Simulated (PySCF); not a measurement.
Members of one series of related molecules.

All values: CAM-B3LYP/def2-SVPD (PySCF) at PBE0-D3(BJ)/def2-SVP geometries, gas phase, one conformer each. Core orbitals are frozen in the response; Δα² is half the sum of the squared differences of the principal polarisabilities. The calculation is non-relativistic, for bromine too.

Task: Rank by HOMO energy, lowest first.
A. Cu(THT)Cl, `[Cl][Cu]<-[S]1CCCC1`
B. Cu(THT)Br, `[Br][Cu]<-[S]1CCCC1`
C. Cu(THT)H, `[H][Cu]<-[S]1CCCC1`
D. Cu(THT)(NH2), `[NH2][Cu]<-[S]1CCCC1`

Result: A (-8.15 eV), B (-7.83 eV), C (-7.16 eV), D (-6.51 eV).

Task: Rank by polarisability anisotropy Δα, lowest first.
A. `[Br][Cu]<-[S]1CCCC1` (Cu(THT)Br)
B. `[Cl][Cu]<-[S]1CCCC1` (Cu(THT)Cl)
C. `[H][Cu]<-[S]1CCCC1` (Cu(THT)H)
D. `[F][Cu]<-[S]1CCCC1` (Cu(THT)F)

Result: D (2.30 Å³), C (2.74 Å³), B (3.40 Å³), A (4.32 Å³).

All values together:

| SMILES | change | formula | μ (D) | HOMO (eV) | LUMO (eV) | α (Å³) | Δα (Å³) | electrons | α per electron (Å³) | ΔSCF removal energy (eV) |
| --- | --- | --- | --- | --- | --- | --- | --- | --- | --- | --- |
| [Cl][Cu]<-[S]1CCCC1 | parent | C4H8ClCuS | 8.57 | -8.15 | 0.15 | 14.79 | 3.40 | 94 | 0.157 | – |
| [Br][Cu]<-[S]1CCCC1 | anion: Cl to Br | C4H8BrCuS | 8.52 | -7.83 | 0.16 | 16.17 | 4.32 | 112 | 0.144 | 8.70 |
| [NH2][Cu]<-[S]1CCCC1 | anion: Cl to NH2 | C4H10CuNS | 6.03 | -6.51 | 0.44 | 14.58 | 2.84 | 86 | 0.170 | – |
| [F][Cu]<-[S]1CCCC1 | anion: Cl to F | C4H8CuFS | 8.38 | -8.11 | 0.23 | 12.43 | 2.30 | 86 | 0.145 | – |
| [H][Cu]<-[S]1CCCC1 | anion: Cl to H | C4H9CuS | 6.45 | -7.16 | 0.39 | 13.95 | 2.74 | 78 | 0.179 | – |

Conformers: `[Cl][Cu]<-[S]1CCCC1` (singlet state); `[Br][Cu]<-[S]1CCCC1` (singlet state); `[NH2][Cu]<-[S]1CCCC1` (singlet state); `[F][Cu]<-[S]1CCCC1` (singlet state); `[H][Cu]<-[S]1CCCC1` (singlet state).

A dash marks a removal energy that wasn't run or isn't settled.

Task: Give the shifts from the parent, `[Cl][Cu]<-[S]1CCCC1`.

Result: 
```csv
SMILES,change in μ (D),change in HOMO (eV),change in LUMO (eV),change in mean α (Å³)
[Br][Cu]<-[S]1CCCC1,-0.05,+0.32,+0.01,+1.38
[NH2][Cu]<-[S]1CCCC1,-2.54,+1.64,+0.29,-0.21
[F][Cu]<-[S]1CCCC1,-0.19,+0.04,+0.08,-2.36
[H][Cu]<-[S]1CCCC1,-2.12,+0.99,+0.24,-0.84
```

Cost: 5 timed runs behind this (TDDFT CAM-B3LYP/def2-SVPD; inputs of 15 to 17 atoms) needed 90 s to 7.7 min of wall time each (median 2.1 min), on one thread of various Arm Neoverse and Intel Xeon processors. The hosts were shared, so the times are rough.
